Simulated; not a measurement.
The numbers below are computed, except where a source is named.
Species: Bh-. Configuration: [Rn] 5f14 6d6 7s2.

Code: a radial shooting solver on a logarithmic mesh with Libxc functionals. Model: scalar-relativistic Kohn-Sham, LDA (Slater exchange, Perdew-Wang correlation), spin-unpolarised, spherical densities, point nucleus; hard spherical wall at 4 bohr.

Energy parts (Ry):
| part | energy |
|---|---|
| total | -83096.5045 |
| kinetic | 107215.3365 |
| electron-nucleus | -219269.4137 |
| Hartree | 30173.0429 |
| exchange-correlation | -1215.4702 |

Orbitals (lengths in bohr, moments of r in powers of bohr; <r^-3> diverges for s and p1/2):
orbital  occ.  eigenvalue (Ry)  <r^-3>      <r>
1s          2        -12542.44       -  0.01063
2s          2        -2496.038       -  0.04465
2p          6        -1924.197   93400  0.04413
3s          2        -658.4512       -   0.1162
3p          6        -505.0637   24100   0.1247
3d         10        -404.7344    2256   0.1146
4s          2        -181.5702       -   0.2484
4p          6        -131.9441    6845   0.2760
4d         10        -93.74533   600.0   0.2848
4f         14        -56.89173   140.3   0.2721
5s          2        -43.46634       -   0.4949
5p          6        -27.17438    1888   0.5695
5d         10        -13.59507   142.6   0.6492
5f         14         -1.17556   21.43   0.8358
6s          2         -5.77318       -    1.052
6p          6         -1.80910   312.9    1.353
6d          6          0.99284   11.09    1.977
6f          0          2.74426   1.513    2.548
7s          2          0.80103       -    2.347
7p          0          1.77968   95.85    2.522
7d          0          3.37364   14.60    2.388

The highest occupied level is 6d at 13.508 eV. The pressure on the wall is 176 GPa. Summed over all electrons, <r^2> = 74.97 bohr^2, which gives a Langevin (diamagnetic) susceptibility term of -59.4 x 10^-6 cm^3/mol.

Cost: the calculation behind this took 0.2 s on one thread (processor not recorded).
